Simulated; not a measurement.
`BOC` + `C[SiH2]N[SiH3]` → `BN([SiH3])[SiH2]C` + CH₃OH  (ligand exchange at a B–O bond)

Isolated molecules relaxed with PBE0-D4/def2-TZVP; ΔE leaves out vibrations. CCSD(T)/CBS is the MP2 limit (def2-TZVPP, def2-QZVPP) plus CCSD(T) − MP2 in def2-TZVPP, frozen cores. This one scheme is used for every species. DFT in def2-TZVPP. One conformer a species, not always the lowest.

CCSD(T)/CBS gives +21.3 kJ/mol.

(1) Another level gave +28.1 kJ/mol. Which?
A. CCSD/def2-TZVPP
B. BHLYP/def2-TZVPP
C. revPBE-D4/def2-TZVPP
D. revPBE/def2-TZVPP

Largest T1 diagnostic among the species: 0.014.

Answers

(1) D. revPBE 28.1, CCSD/def2-TZVPP 23.6, BHLYP 32.3, revPBE-D4 18.9 kJ/mol.

The D4 term adds −7.6 kJ/mol with B3LYP and −4.3 kJ/mol with PBE0; it sums over pairs of atoms, weighted by their polarisabilities, and B3LYP, whose exchange is more repulsive, gets the larger term. In def2-TZVPP, CCSD(T) changes the Hartree–Fock value by −12.5 kJ/mol (the triples alone add −1.7 kJ/mol) and MP2 changes it by −13.8 kJ/mol.

B3LYP here is the variant with VWN-RPA as its local correlation; programs differ in this.

CCSD(T)/CBS has its own doubt, a few kJ/mol and more with outer-core shells, so smaller differences from it don't rank the levels.

Wall-clock time of a run on species here: CCSD(T)/def2-QZVPP single point, 87 s. It ran on 2 threads (processor not recorded). Development build of the program.
